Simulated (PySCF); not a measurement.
C₂H₁₀GaNP₂, singlet, geometry from GFN2-xTB (such geometries of metal compounds can be far from the true shape), atoms displaced at random by about 0.03 Å a coordinate; PBE/STO-3G, gradient run with PySCF.

PySCF was given this input:
```python
from pyscf import gto, scf, dft

mol = gto.Mole()
mol.atom = '''
    Ga   -0.144968    0.301648    0.046946
    N     0.726279   -1.278715   -0.377100
    C     1.671713   -1.908584    0.482316
    C     0.468409   -2.044896   -1.542317
    H     1.424328   -2.907108    0.884691
    H     2.680342   -2.074770    0.001542
    H     1.909109   -1.274005    1.379580
    H     1.354177   -2.253132   -2.166343
    H     0.029684   -3.065549   -1.211886
    H    -0.286250   -1.607252   -2.121113
    P     0.494552    1.232750    2.138381
    H    -0.203374    0.207560    2.838813
    H    -0.558804    1.993895    2.214868
    P    -1.578310    0.994083   -1.667257
    H    -2.097929    2.021061   -0.798648
    H    -2.593707    0.095978   -1.245676
'''
mol.basis = 'sto-3g'
mol.charge = 0
mol.spin = 0
mol.verbose = 4
mol.build()

mf = dft.RKS(mol)
mf.xc = 'pbe'
mf.kernel()
g = mf.nuc_grad_method()
grad = g.kernel()
```

It wrote (shortened):

```
PySCF version 2.14.0

[INPUT] verbose = 4
[INPUT] num. atoms = 16
[INPUT] num. electrons = 90
[INPUT] charge = 0
[INPUT] spin (= nelec alpha-beta = 2S) = 0
[INPUT] symmetry False subgroup None
[INPUT] Mole.unit = angstrom
[INPUT] Symbol           X                Y                Z      unit          X                Y                Z       unit  Magmom
[...]
nuclear repulsion = 636.678352125242
number of shells = 37
number of NR pGTOs = 183
number of NR cGTOs = 61
basis = sto-3g
ecp = {}

******** <class 'pyscf.dft.rks.RKS'> ********
method = RKS
initial guess = minao
damping factor = 0
level_shift factor = 0
DIIS = <class 'pyscf.scf.diis.CDIIS'>
diis_start_cycle = 1
diis_space = 8
diis_damp = 0
SCF conv_tol = 1e-09
SCF conv_tol_grad = None
SCF max_cycles = 50
direct_scf = True
direct_scf_tol = 1e-13
XC library pyscf.dft.libxc version 7.1.2
    S. Lehtola, C. Steigemann, M. J. T. Oliveira, and M. A. L. Marques,  SoftwareX 7, 1–5 (2018)
XC functionals = pbe
    J. P. Perdew, K. Burke, and M. Ernzerhof,  Phys. Rev. Lett. 77, 3865 (1996)
    J. P. Perdew, K. Burke, and M. Ernzerhof,  Phys. Rev. Lett. 78, 1396 (1997)
    J. P. Perdew, K. Burke, and M. Ernzerhof,  Phys. Rev. Lett. 77, 3865 (1996)
    J. P. Perdew, K. Burke, and M. Ernzerhof,  Phys. Rev. Lett. 78, 1396 (1997)
radial grids:
    Treutler-Ahlrichs [JCP 102, 346 (1995); DOI:10.1063/1.469408] (M4) radial grids

becke partition: Becke, JCP 88, 2547 (1988); DOI:10.1063/1.454033
pruning grids: <function nwchem_prune>
grids dens level: 3
symmetrized grids: False
atomic radii adjust function: <function treutler_atomic_radii_adjust>
small_rho_cutoff = 0
Set gradient conv threshold to 3.16228e-05
Initial guess from minao.
tot grids = 199488
init E= -2709.50500469343
[...]
cycle= 1 E= -2711.32516077966  delta_E= -1.82  |g|= 0.805  |ddm|=  4.9
[...]
cycle= 2 E= -2662.76255070532  delta_E= 48.6  |g|= 5.21  |ddm|= 10.9
[...]
cycle= 3 E= -2711.23340073664  delta_E= -48.5  |g|=    1  |ddm|= 10.8
[...]
cycle= 4 E= -2711.52106475522  delta_E= -0.288  |g|= 0.502  |ddm|= 1.62
[...]
cycle= 5 E= -2711.60945248597  delta_E= -0.0884  |g|= 0.46  |ddm|= 1.58
[...]
cycle= 6 E= -2711.5832920673  delta_E= 0.0262  |g|= 0.452  |ddm|= 0.878
[...]
cycle= 7 E= -2711.58576951639  delta_E= -0.00248  |g|= 0.453  |ddm|= 0.0599
[...]
cycle= 8 E= -2711.56735599816  delta_E= 0.0184  |g|= 0.476  |ddm|= 0.34
[...]
cycle= 9 E= -2711.57037378694  delta_E= -0.00302  |g|= 0.47  |ddm|= 0.173
[...]
cycle= 10 E= -2711.59061987515  delta_E= -0.0202  |g|= 0.453  |ddm|= 0.177
[...]
cycle= 11 E= -2709.92295193352  delta_E= 1.67  |g|= 1.96  |ddm|= 3.58
[...]
cycle= 12 E= -2709.7924904473  delta_E= 0.13  |g|= 2.58  |ddm|=    3
[...]
cycle= 13 E= -2709.50074551557  delta_E= 0.292  |g|= 2.46  |ddm|=  2.9
[...]
cycle= 14 E= -2709.32211756302  delta_E= 0.179  |g|= 2.56  |ddm|=  2.9
[...]
cycle= 15 E= -2709.47269909601  delta_E= -0.151  |g|= 2.47  |ddm|= 1.92
[...]
cycle= 16 E= -2711.4237596282  delta_E= -1.95  |g|= 1.04  |ddm|= 3.21
[...]
cycle= 17 E= -2711.6064538253  delta_E= -0.183  |g|= 0.541  |ddm|= 0.596
[...]
cycle= 18 E= -2711.66934352022  delta_E= -0.0629  |g|= 0.189  |ddm|= 1.32
[...]
cycle= 19 E= -2711.68280538849  delta_E= -0.0135  |g|= 0.123  |ddm|= 0.688

WARN: HOMO 0.0286430077049365 == LUMO 0.0296203819670426

cycle= 20 E= -2710.46740281927  delta_E= 1.22  |g|= 1.65  |ddm|= 3.19
[...]
cycle= 21 E= -2710.37970467467  delta_E= 0.0877  |g|= 1.64  |ddm|= 0.223
[...]
cycle= 22 E= -2711.6866561484  delta_E= -1.31  |g|= 0.0629  |ddm|= 3.17
[...]
cycle= 23 E= -2711.66952100225  delta_E= 0.0171  |g|= 0.229  |ddm|= 0.943
[...]
cycle= 24 E= -2711.68836915518  delta_E= -0.0188  |g|= 0.0281  |ddm|= 0.764
[...]
cycle= 25 E= -2711.68867175166  delta_E= -0.000303  |g|= 0.00786  |ddm|= 0.147
[...]
cycle= 26 E= -2711.68861924041  delta_E= 5.25e-05  |g|= 0.00812  |ddm|= 0.153
[...]
cycle= 27 E= -2711.68869046004  delta_E= -7.12e-05  |g|= 0.00453  |ddm|= 0.138
[...]
cycle= 28 E= -2711.68868669898  delta_E= 3.76e-06  |g|= 0.00604  |ddm|= 0.0618
[...]
cycle= 29 E= -2711.68869754981  delta_E= -1.09e-05  |g|= 0.00446  |ddm|= 0.0289
[...]
cycle= 30 E= -2711.68870373385  delta_E= -6.18e-06  |g|= 0.00159  |ddm|= 0.0148
[...]
cycle= 31 E= -2711.68870471601  delta_E= -9.82e-07  |g|= 0.000497  |ddm|= 0.0111
[...]
cycle= 32 E= -2711.68870488201  delta_E= -1.66e-07  |g|= 5.97e-05  |ddm|= 0.00569
[...]
cycle= 33 E= -2711.68870489579  delta_E= -1.38e-08  |g|= 5.62e-05  |ddm|= 0.00234
[...]
cycle= 34 E= -2711.68870489866  delta_E= -2.87e-09  |g|= 8.82e-06  |ddm|= 0.000689
[...]
cycle= 35 E= -2711.6887048987  delta_E= -4.27e-11  |g|= 1.33e-05  |ddm|= 0.000164
[...]
Extra cycle  E= -2711.68870487039  delta_E= 2.83e-08  |g|= 0.000277  |ddm|= 0.000616
SCF not converged.
SCF energy = -2711.68870487039

WARN: Ground state RKS not converged

******** <class 'pyscf.grad.rks.Gradients'> for <class 'pyscf.dft.rks.RKS'> ********
unit = Eh/Bohr
grid_response = False
--------------- RKS gradients ---------------
         x                y                z
0 Ga    -0.0383755122     0.0659879591     0.0145139476
1 N     0.0647133204    -0.1424138519    -0.0424414316
2 C    -0.0696583023     0.0086948451    -0.0480959374
3 C     0.0073384257     0.0839975735     0.0024991308
4 H     0.0152901227     0.0077981375     0.0020461672
5 H     0.0093714821    -0.0036990252     0.0045394330
6 H     0.0075906514     0.0032351377     0.0093429603
7 H    -0.0082952294    -0.0004747207     0.0027610784
8 H    -0.0139350531    -0.0182839404     0.0123118695
9 H     0.0342022255    -0.0268276822     0.0330191425
10 P    -0.0561113337     0.0634411979     0.0289644255
11 H    -0.0032916571     0.0009518143    -0.0026240188
12 H     0.0639822429    -0.0490851146    -0.0015506866
13 P    -0.0157777962    -0.0007880116    -0.0251061854
14 H    -0.0005571769     0.0049624760     0.0092311537
15 H     0.0034747721     0.0024589399     0.0005692067
----------------------------------------------
```

The run did not converge; its last values are not results.
